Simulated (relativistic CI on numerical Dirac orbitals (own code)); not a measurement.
## Rg LV: q coefficients and field-shift factors

Computed by Dirac-Coulomb-Breit CI, separate exchange-only KLI orbitals for each configuration, derivatives by finite differences, unscaled Slater integrals, QED left out (own radial code, finite nucleus).

CI space (outside the closed core [Ar] 3d10): 4s2 4p6 4d10 4f11, 4s2 4p6 4d9 4f12, 4s2 4p6 4d8 4f13, 4s2 4p6 4d10 4f10 5s, 4s2 4p6 4d10 4f9 5s2, 4s2 4p5 4d10 4f12, 4s2 4p4 4d10 4f13, 4s 4p6 4d10 4f12. Levels of other configurations are missing.

With x = (α/α₀)² − 1 an excitation energy changes as ω = ω₀ + qx; K = 2q/ω₀ is the relative enhancement. Terms are leading LS components, so labels can repeat. The field-shift factor is F = δν/δ⟨r²⟩ for the transition from the lowest level.

Lowest level 4s2 4p6 4d10 4f11 4I°_15/2.

```tsv
Level	ω₀ (cm⁻¹)	q (cm⁻¹)	F (GHz/fm²)
4s2 4p6 4d10 4f11 2G°_9/2	47132	16.61	2.87
4s2 4p6 4d10 4f11 2H°_11/2	68373	2627	5.43
4s2 4p6 4d10 4f11 2P°_3/2	78328	2435	5.79
4s2 4p6 4d10 4f11 2D°_5/2	140956	8374	12.1
4s2 4p6 4d10 4f11 2F°_7/2	175382	13340	16.7
4s2 4p6 4d10 4f11 4I°_13/2	282358	274100	102
4s2 4p6 4d10 4f11 2H°_9/2	327921	275800	106
4s2 4p6 4d10 4f11 4G°_11/2	340079	273400	106
4s2 4p6 4d10 4f11 4F°_7/2	344694	275900	107
4s2 4p6 4d10 4f11 2K°_15/2	350850	264300	105
4s2 4p6 4d10 4f11 4S°_3/2	352907	278400	108
4s2 4p6 4d10 4f11 4G°_9/2	375403	278300	110
4s2 4p6 4d10 4f11 2D°_5/2	381785	273700	109
```

At this charge energies of transitions that change n are usually good to better than 1 %, and those within a shell (Δn = 0) to a few per cent.

**Question.** Which transition from the lowest level has the largest |K|?

**Answer.** 4s2 4p6 4d10 4f11 4I°_13/2 at 282358 cm⁻¹, K = 1.94.
